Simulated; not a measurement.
`F[BH][AlH2]` + `FCS` → `FBSCF` + `[AlH3]` at 700 K and 1 bar (cleavage of the B–Al bond).

Gas-phase electronic energies from the program, PBE0-D4/def2-TZVP geometries. CBS: MP2 limit from def2 TZ/QZ plus the TZ coupled-cluster correction, frozen cores. This one scheme is used for every species. One conformer a species, not always the lowest.

```csv
species,CCSD(T)/CBS energy (Eh),H − E (kJ/mol),S (J/(mol·K))
`F[BH][AlH2]`,-368.40257,123.8,369.3
`FCS`,-537.40796,146.7,333.7
`FBSCF`,-662.07604,188.3,417.9
`[AlH3]`,-243.78045,80.2,251.4
```

H − E and S are ideal-gas, rigid-rotor, harmonic terms from PBE0-D4/def2-TZVP, for one conformer and one mirror image of each species. 1 Eh = 2625.50 kJ/mol, R = 8.31446 J/(mol·K).

**Question.** By hand: ΔE, ΔH, ΔS and ΔG.

**Answer.** ΔE = (-662.07604) + (-243.78045) − (-368.40257) − (-537.40796) = -0.04596 Eh = -120.7 kJ/mol. Δ(H − E) = 188.3 + 80.2 − 123.8 − 146.7 = -2.0, so ΔH = -122.7 kJ/mol. ΔS = 417.9 + 251.4 − 369.3 − 333.7 = -33.7 J/(mol·K). ΔG = -122.7 − 700 × (-33.7)/1000 = -99.1 kJ/mol.

**Question.** By hand: the equilibrium constant, and the temperature at which ΔG would vanish if ΔH and ΔS stayed fixed.

**Answer.** log₁₀ K = −ΔG/(RT ln 10) = 7.4. ΔG = 0 at ΔH/ΔS = 3641 K, far beyond where these terms or the molecules hold.

ΔH outweighs TΔS. A doubt of 5 kJ/mol in ΔE shifts log₁₀ K by 0.4 here. Other conformers and mirror images would add mixing entropy, several J/(mol·K) or more a flexible species. Modes under 60 cm⁻¹, often nearly free rotors, make the harmonic entropy too high. These are equilibria of isolated gas molecules and say nothing of rates. Largest T1 diagnostic: 0.014 (customary marks: 0.02 for closed shells, 0.045 for open ones).

Wall times of runs on species here (4 to 8 atoms): PBE0-D4/def2-TZVP relaxation (4 runs), 1.1 to 39 s each; PBE0-D4/def2-TZVP vibrational analysis (4 runs), 6 s to 2.3 min each. They ran on 2 threads of Arm Neoverse V1 (where recorded). Some hosts were shared, and the program was a development build.
